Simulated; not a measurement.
C$_{2}$H$_{7}$NSi$_{2}$, SMILES `N=C=C[SiH2][SiH3]` at its PBE0-D4/def2-TZVP geometry, where that method's forces vanish. The species carries charge 0 and has multiplicity 1.

```xyz
12

N     3.1839   -0.5004   -0.0131
C     2.0563   -0.5387   -0.4639
C     0.8007   -0.6032   -0.8221
Si   -0.3847    0.7564   -0.3965
Si   -2.0720   -0.0372    1.0208
H     3.9098   -0.0819   -0.5874
H     0.4745   -1.4865   -1.3621
H     0.3786    1.8464    0.2686
H    -1.0105    1.3051   -1.6331
H    -1.4911   -0.4926    2.3121
H    -2.7648   -1.1905    0.3821
H    -3.0807    1.0231    1.2947
```

Task: What forces (eV/Å) does B3LYP-D4/def2-TZVPP give on these atoms? (An estimate is asked.)

Result: the program gave:
```
N1   0.149  0.024  0.043
C2  -0.106 -0.056 -0.056
C3   0.001 -0.073 -0.040
Si4 -0.031  0.162 -0.050
Si5 -0.096 -0.043  0.079
H6   0.030  0.000  0.013
H7   0.010  0.051  0.029
H8  -0.046 -0.064 -0.046
H9   0.038 -0.026  0.071
H10 -0.041  0.025 -0.074
H11  0.038  0.066  0.042
H12  0.054 -0.066 -0.011
```

B3LYP here is the variant with VWN-RPA as its local correlation; programs differ in this.

Wall-clock times of runs on this molecule (12 atoms): PBE0-D4/def2-TZVPP single point, 1.9 s; B3LYP-D4/def2-TZVPP single point, 2.9 s; PBE0-D4/def2-TZVP relaxation, 38 s; PBE0-D4/def2-TZVP vibrational analysis, 99 s. They ran on 4 threads of Intel Xeon 6975P-C. The hosts were shared, so the times are rough. The program was a development build.
